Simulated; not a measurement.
`C[Si]1([SiH3])CC1` + `[AlH3]` → `C[Si]1([AlH2])CC1` + SiH₄ at 500 K and 1 bar (formal exchange of groups at the Si–Si bond).

Program: an electronic-structure code. Geometries: PBE0-D4/def2-TZVP. ΔE: electronic, gas phase. CCSD(T)/CBS is the MP2 limit (def2-TZVPP, def2-QZVPP) plus CCSD(T) − MP2 in def2-TZVPP, frozen cores. This one scheme is used for every species.

| species | CCSD(T)/CBS energy (Eh) | H − E (kJ/mol) | S (J/(mol·K)) |
| --- | --- | --- | --- |
| `C[Si]1([SiH3])CC1` | -698.30814 | 363.0 | 460.2 |
| `[AlH3]` | -243.78045 | 68.7 | 232.2 |
| `C[Si]1([AlH2])CC1` | -650.63035 | 332.5 | 460.3 |
| SiH₄ | -291.46306 | 102.4 | 230.9 |

H − E and S are ideal-gas, rigid-rotor, harmonic terms from PBE0-D4/def2-TZVP. 1 Eh = 2625.50 kJ/mol, R = 8.31446 J/(mol·K).

Q: By hand: ΔE, ΔH, ΔS and ΔG.

A: ΔE = (-650.63035) + (-291.46306) − (-698.30814) − (-243.78045) = -0.00482 Eh = -12.7 kJ/mol. Δ(H − E) = 332.5 + 102.4 − 363.0 − 68.7 = 3.2, so ΔH = -9.5 kJ/mol. ΔS = 460.3 + 230.9 − 460.2 − 232.2 = -1.2 J/(mol·K). ΔG = -9.5 − 500 × (-1.2)/1000 = -8.9 kJ/mol.

Q: By hand: the equilibrium constant, and the temperature at which ΔG would vanish if ΔH and ΔS stayed fixed.

A: log₁₀ K = −ΔG/(RT ln 10) = 0.9. ΔG = 0 at ΔH/ΔS = 7917 K, far beyond where these terms or the molecules hold.

The number of gas molecules stays the same, so ΔS is small and ΔH decides. A doubt of 5 kJ/mol in ΔE shifts log₁₀ K by 0.5 here. These are equilibria of isolated gas molecules and say nothing of rates. Largest T1 diagnostic: 0.012 (customary marks: 0.02 for closed shells, 0.045 for open ones).

Wall-clock times of runs on species here (4 to 15 atoms): PBE0-D4/def2-TZVPP single point (4 runs), 0.35 to 4.6 s each on 2 to 4 threads; PBE0-D4/def2-TZVP relaxation (4 runs), 1.1 to 48 s each on 2 to 4 threads; MP2/def2-QZVPP single point (2 runs), 32 to 38 s each on 4 threads; CCSD(T)/def2-TZVPP single point (4 runs), 0.85 s to 16 min each on 2 to 4 threads. They ran on AMD EPYC 7R13 or Arm Neoverse V1 (where recorded). Some hosts were shared, and the program was a development build.
